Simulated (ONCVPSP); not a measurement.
## Logarithmic derivatives: Ca (Z = 20), ONCV

- Element: Ca
- Generator: ONCVPSP 4.0.1
- Type: optimised norm-conserving Vanderbilt (ONCV)
- Functional: PBEsol
- Relativity: scalar-relativistic
- Frozen core: [Ar]
- Valence charge: 2
- Reference configuration: 3d1 4s1
- Partial waves: 4s: rc 3.90 bohr, ncon 4, nbas 7, qcut 1.5 1/bohr, 2 projectors, debl 1.4 Ha; p scattering state at 0.12 Ha: rc 3.30 bohr, ncon 4, nbas 7, qcut 2.9 1/bohr, 2 projectors, debl 3.1 Ha; 3d: rc 3.40 bohr, ncon 4, nbas 8, qcut 5.6 1/bohr, 2 projectors, debl 0.7 Ha
- Local potential: polynomial inside 2.55 bohr (lpopt 1, dvloc0 3 Ha)
- Core correction: Teter function, fcfact 3.25, rcfact 1.8

In the p channel the program set the typed energies aside and used 0.050, 3.150 Ha.

The phase is arctan(r·R′/R) of the radial function R(r), unwrapped; energies in Ha, scanned from -2 to 5 Ha. A pole is an energy at which the radial function vanishes at the test radius. The pseudo phase is shifted by a multiple of π to meet the all-electron one at the reference energy, and phase errors are pseudo minus all-electron; the curves can meet again beyond the range given. Levels narrower than the energy grid can be missing from the lists of poles. Where the grid stepped over a known ghost or core level, its pole and its step of π were put in at the level’s energy.

```
channel  radius (bohr)  reference energy (Ha)      poles, all-electron     poles, pseudo  unbroken range about the reference energy with phases within 0.05 rad  phase error 1 Ha above the reference energy (rad)
      s           3.95                  -0.12  -1.64, 0.25, 1.97, 4.53  0.25, 1.91, 3.35                                                            -1.6 to 2.2                                             -0.043
      p           3.34                   0.05        -0.93, 0.92, 3.49        0.82, 3.46                                                            -0.8 to 1.1                                             -0.047
      d           3.44                  -0.03         0.09, 1.37, 3.61  0.09, 1.39, 4.45                                                              below 1.9                                             +0.001
```

Phases in the s channel:

```json
{"E (Ha)": "-1.98", "all-electron": "4.556", "pseudo": "1.415"}
{"E (Ha)": "-1.62", "all-electron": "1.401", "pseudo": "1.393"}
{"E (Ha)": "-1.26", "all-electron": "1.358", "pseudo": "1.357"}
{"E (Ha)": "-0.90", "all-electron": "1.293", "pseudo": "1.292"}
{"E (Ha)": "-0.54", "all-electron": "1.107", "pseudo": "1.105"}
{"E (Ha)": "-0.18", "all-electron": "-0.558", "pseudo": "-0.559"}
{"E (Ha)": "0.18", "all-electron": "-1.520", "pseudo": "-1.522"}
{"E (Ha)": "0.54", "all-electron": "-1.766", "pseudo": "-1.772"}
{"E (Ha)": "0.90", "all-electron": "-3.088", "pseudo": "-3.131"}
{"E (Ha)": "1.26", "all-electron": "-4.489", "pseudo": "-4.489"}
{"E (Ha)": "1.62", "all-electron": "-4.642", "pseudo": "-4.645"}
{"E (Ha)": "1.98", "all-electron": "-4.715", "pseudo": "-4.729"}
{"E (Ha)": "2.34", "all-electron": "-4.781", "pseudo": "-4.887"}
{"E (Ha)": "2.70", "all-electron": "-4.905", "pseudo": "-7.612"}
{"E (Ha)": "3.06", "all-electron": "-6.115", "pseudo": "-7.807"}
{"E (Ha)": "3.42", "all-electron": "-7.638", "pseudo": "-7.863"}
{"E (Ha)": "3.78", "all-electron": "-7.765", "pseudo": "-7.909"}
{"E (Ha)": "4.14", "all-electron": "-7.817", "pseudo": "-7.973"}
{"E (Ha)": "4.50", "all-electron": "-7.851", "pseudo": "-8.164"}
{"E (Ha)": "4.86", "all-electron": "-7.883", "pseudo": "-10.333"}
```

The ONCVPSP run behind this took 7.2 s (wall time) on one thread (processor not recorded).
